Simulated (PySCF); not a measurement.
**NMR parameters of RuCp(CO)2(C6F5)**

RuCp(CO)2(C6F5), C13H5F5O2Ru, point group C1.

Geometry (Å), atoms numbered from 1 in this order:
```xyz
26

Ru    0.6769    1.0870    0.2558
C    -0.3069    1.1321    2.2814
C     0.7801    2.0715    2.2701
C     1.9837    1.3509    2.0629
C     1.6545   -0.0423    1.9434
C     0.2468   -0.1634    2.0939
H    -1.3592    1.3638    2.4334
H     0.6958    3.1478    2.4125
H     2.9842    1.7780    2.0151
H     2.3547   -0.8605    1.7875
H    -0.3198   -1.0911    2.0314
C     2.0077    1.0825   -1.0452
O     2.8505    1.1014   -1.8192
C    -0.2139    2.4545   -0.6398
O    -0.7342    3.3378   -1.1484
C    -0.3624   -0.3546   -0.8132
C    -1.7386   -0.2870   -1.0197
F    -2.4349    0.7805   -0.6181
C    -2.4633   -1.3085   -1.6323
F    -3.7715   -1.1976   -1.8081
C    -1.8036   -2.4617   -2.0506
F    -2.4743   -3.4448   -2.6275
C    -0.4298   -2.5723   -1.8539
F     0.2058   -3.6688   -2.2401
C     0.2581   -1.5273   -1.2398
F     1.5719   -1.7021   -1.0617
```

GIAO calculations in PySCF 2.14.0 with density-fitted response routines on the PBE0-D3(BJ)/def2-SVP structure: isolated species, scalar relativity only through the core potential, equivalent atoms averaged; basis pcSseg-1 (def2-TZVP on Ru).

Q: Give the isotropic shieldings (ppm) with B3LYP, PBE0.

A: 
```json
{"atoms": "F18/F26", "environment": "fluorine bonded to C", "B3LYP": "283.4", "PBE0": "285.2"}
{"atoms": "F22", "environment": "fluorine bonded to C", "B3LYP": "343.7", "PBE0": "345.8"}
{"atoms": "F20/F24", "environment": "fluorine bonded to C", "B3LYP": "347.2", "PBE0": "349.8"}
{"atoms": "O13/O15", "environment": "oxygen bonded to C", "B3LYP": "-84.8", "PBE0": "-83.1"}
{"atoms": "C12/C14", "environment": "carbon bonded to O, Ru", "B3LYP": "-44.9", "PBE0": "-39.6"}
{"atoms": "C17/C25", "environment": "carbon bonded to 2 C, F", "B3LYP": "22.3", "PBE0": "29.3"}
{"atoms": "C21", "environment": "carbon bonded to 2 C, F", "B3LYP": "32.2", "PBE0": "38.9"}
{"atoms": "C19/C23", "environment": "carbon bonded to 2 C, F", "B3LYP": "32.8", "PBE0": "39.7"}
{"atoms": "C16", "environment": "carbon bonded to 2 C, Ru", "B3LYP": "54.4", "PBE0": "62.6"}
{"atoms": "C2/C3/C4/C5/C6", "environment": "carbon bonded to 2 C, Ru, H", "B3LYP": "86.3", "PBE0": "92.3"}
{"atoms": "H7/H8/H9/H10/H11", "environment": "hydrogen on a carbon bonded to 2 C, Ru", "B3LYP": "26.37", "PBE0": "26.18"}
{"atoms": "HOMO–LUMO gap (eV)", "environment": "–", "B3LYP": "5.37", "PBE0": "5.80"}
```

Q: And the chemical shifts, against references computed in the same way?

A: 
```tsv
atoms	nucleus, reference	B3LYP	PBE0
F18/F26	$^{19}$F, CFCl3	-111.5	-107.9
F22	$^{19}$F, CFCl3	-171.8	-168.6
F20/F24	$^{19}$F, CFCl3	-175.3	-172.5
O13/O15	$^{17}$O, H2O	418.9	417.7
C12/C14	$^{13}$C, TMS	224.1	224.0
C17/C25	$^{13}$C, TMS	156.9	155.1
C21	$^{13}$C, TMS	147.0	145.5
C19/C23	$^{13}$C, TMS	146.4	144.7
C16	$^{13}$C, TMS	124.9	121.8
C2/C3/C4/C5/C6	$^{13}$C, TMS	92.9	92.1
H7/H8/H9/H10/H11	$^{1}$H, TMS	5.01	5.09
```

Q: Which part of the shielding of F18/F26 depends on the functional?

A: Diamagnetic: B3LYP 480, PBE0 479 ppm; paramagnetic: B3LYP -197, PBE0 -193 ppm.

Ru is described by an effective core potential, so it has no shielding of its own here; spin–orbit effects on the atoms bonded to it, which can be large, are absent, and the values of these neighbours are rough. The averaged C atoms aren't alike in the static structure (σ from 67 to 95 ppm); the average presumes fast exchange among these sites. Unscaled 19F shifts against computed CFCl3 carry errors that often reach 10 to 50 ppm. Unscaled 17O shifts of doubly bonded oxygen tend to come out too high, by tens of ppm or more. Experimental scales use liquid or dissolved standards, which lie at an offset from isolated H2O (liquid H2O: subtract about 36 ppm).

Wall-clock times with 26 atoms in the input: B3LYP/pcSseg-1 Ru:def2-TZVP NMR shielding, 6.3 min; PBE0/pcSseg-1 Ru:def2-TZVP NMR shielding, 8.3 min. They ran on 2 threads of Intel Xeon Platinum 8259CL. This isn't a like-for-like benchmark. The hosts were shared with other jobs, which can slow a run.
